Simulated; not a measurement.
C2H6BF2N can be A, `CN(C)B(F)F`, or B, `BCC(N)(F)F`.

Computed with an electronic-structure code on PBE0-D4/def2-TZVP structures; ΔE is electronic, products minus reactants. CBS: MP2 limit from def2 TZ/QZ plus the TZ coupled-cluster correction, frozen cores. Functionals use def2-TZVPP. B3LYP here is the variant with VWN-RPA as its local correlation; programs differ in this. Each species was taken in one conformer, which may not be the lowest.

A:

```xyz
12

C     0.982   -0.659   -0.679
N     0.009   -0.001    0.159
C    -1.050    0.668   -0.557
B     0.085   -0.012    1.550
F    -0.827    0.602    2.304
F     1.073   -0.638    2.190
H     0.506   -1.422   -1.304
H     1.744   -1.139   -0.067
H     1.473    0.061   -1.344
H    -1.740    1.137    0.142
H    -1.610   -0.041   -1.177
H    -0.645    1.443   -1.218
```

B:

```xyz
12

B    -0.502   -1.074    1.516
C    -0.058    0.150    0.657
C     0.104   -0.074   -0.834
N     0.507    1.017   -1.651
F    -1.084   -0.521   -1.328
F     1.020   -1.065   -1.017
H    -0.708   -2.147    1.038
H    -0.637   -0.920    2.695
H    -0.774    0.966    0.821
H     0.886    0.535    1.066
H    -0.167    1.769   -1.599
H     1.413    1.363   -1.364
```

Problem. Which is lower in electronic energy at CCSD(T)/CBS, and by how much? (Estimate.)

Solution. The calculation gave: A, by 112.1 kcal/mol.

Problem. Give E(B) − E(A) in kcal/mol with B3LYP, B2PLYP, r2SCAN-D4, HF/def2-TZVPP, CCSD/def2-TZVPP, ωB97M-V, PBE0-D4. (Best estimate.)

Solution. Computed: B3LYP 112.4, B2PLYP 113.3, r2SCAN-D4 110.4, HF/def2-TZVPP 111.4, CCSD/def2-TZVPP 112.4, ωB97M-V 109.6, PBE0-D4 110.2. None reverses the order clearly.

Largest T1 diagnostic: 0.011.

From PBE to PBE0 (25 % exact exchange), in def2-TZVPP and without D4, E(B) − E(A) moves by +1.1 kcal/mol.

Wall times of runs on species here (12 atoms): PBE0-D4/def2-TZVPP single point (2 runs), 2.7 to 3.4 s each; r2SCAN-D4/def2-TZVPP single point (2 runs), 4.4 to 5.5 s each; wB97M-V/def2-TZVPP single point (2 runs), 7.5 to 13 s each; PBE0-D4/def2-TZVP relaxation (2 runs), 30 to 39 s each; PBE0-D4/def2-TZVP vibrational analysis, 3.2 min; CCSD(T)/def2-TZVPP single point (2 runs), 3.5 to 5.6 min each. They ran on 4 threads of AMD EPYC 9R14 or Arm Neoverse V1. The hosts were shared with other jobs. The program was a development build.
